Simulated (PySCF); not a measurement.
**Ionisation energy of Rf¹⁰³⁺ by level of theory**

Rf¹⁰³⁺ 1s1 (2S) → Rf¹⁰⁴⁺ (bare nucleus), as a difference of total energies. Calculation: PySCF 2.14, in an even-tempered Gaussian basis (16 s from 430 bohr⁻², ratio 2.2; 7 p from 650 bohr⁻², ratio 2.4; 4 d from 1900 bohr⁻², ratio 2.4; 3 f from 2900 bohr⁻², ratio 2.4; 3 g from 4400 bohr⁻², ratio 2.4); the spin-free X2C one-electron Hamiltonian (Gaussian nucleus). The calculations carry no spin-orbit coupling.

```csv
method,ionisation energy (eV)
UHF,177563.8
LDA,177418.7
PBE,177630.0
PBE0,177613.4
r2SCAN,177611.9
TPSSh,177614.3
BHandHLYP,177604.2
```

For one electron Hartree-Fock is exact for this Hamiltonian up to the basis; QED and nuclear recoil make up the gap, and the density functionals add self-interaction.

For comparison: 177142 ± 9 eV (theoretical estimate listed by NIST; NIST Atomic Spectra Database, ionization energies).
